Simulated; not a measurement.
Q: All-electron atom: the nobelium ion No47+ in [Kr] 4d10 4f9. All-electron calculation, Dirac Kohn-Sham, PBE, spin-unpolarised, spherical densities, point nucleus; open shells are shared between the two j in proportion to 2j + 1. Program: a radial shooting solver on a logarithmic mesh with Libxc functionals. Some entries of the table are withheld. Estimate them.

| orbital | occ. | eigenvalue (eV) | <r> (bohr) | <1/r> (bohr^-1) |
|---|---|---|---|---|
| 1s1/2 | 2 | -152036.3 | 0.01157 | 151.4 |
| 2s1/2 | 2 | -31192.66 | 0.04769 | 39.24 |
| 2p1/2 | 2 | -30221.04 | 0.03801 | 39.01 |
| 2p3/2 | 4 | -23715.43 | 0.04972 | 25.72 |
| 3s1/2 | 2 | -9568.474 | 0.1246 | 14.08 |
| 3p1/2 | 2 | (1) | 0.1164 | (2) |
| 3p3/2 | 4 | (3) | 0.1370 | (4) |
| 3d3/2 | 4 | -6939.147 | 0.1173 | 10.29 |
| 3d5/2 | 6 | -6645.449 | 0.1232 | 9.672 |
| 4s1/2 | 2 | -3890.181 | 0.2623 | 6.217 |
| 4p1/2 | 2 | (5) | 0.2583 | 6.100 |
| 4p3/2 | 4 | (6) | 0.2930 | 4.900 |
| 4d3/2 | 4 | -2930.230 | 0.2828 | 4.754 |
| 4d5/2 | 6 | -2846.080 | 0.2921 | 4.539 |
| 4f5/2 | 3.85714 | -2463.924 | (7) | 4.343 |
| 4f7/2 | 5.14286 | -2438.525 | (8) | 4.263 |
| 5s1/2 | 0 | -2060.008 | 0.4764 | (9) |
| 5p1/2 | 0 | -1967.442 | 0.4796 | 3.181 |
| 5p3/2 | 0 | -1793.095 | 0.5266 | 2.721 |

A: 
(1) 3p1/2 eigenvalue (eV): -9134.587
(2) 3p1/2 <1/r> (bohr^-1): 13.93
(3) 3p3/2 eigenvalue (eV): -7582.054
(4) 3p3/2 <1/r> (bohr^-1): 10.40
(5) 4p1/2 eigenvalue (eV): -3690.671
(6) 4p3/2 eigenvalue (eV): -3231.179
(7) 4f5/2 <r> (bohr): 0.2673
(8) 4f7/2 <r> (bohr): 0.2714
(9) 5s1/2 <1/r> (bohr^-1): 3.256

The run behind this took 0.15 s (wall time) on one thread (processor not recorded).
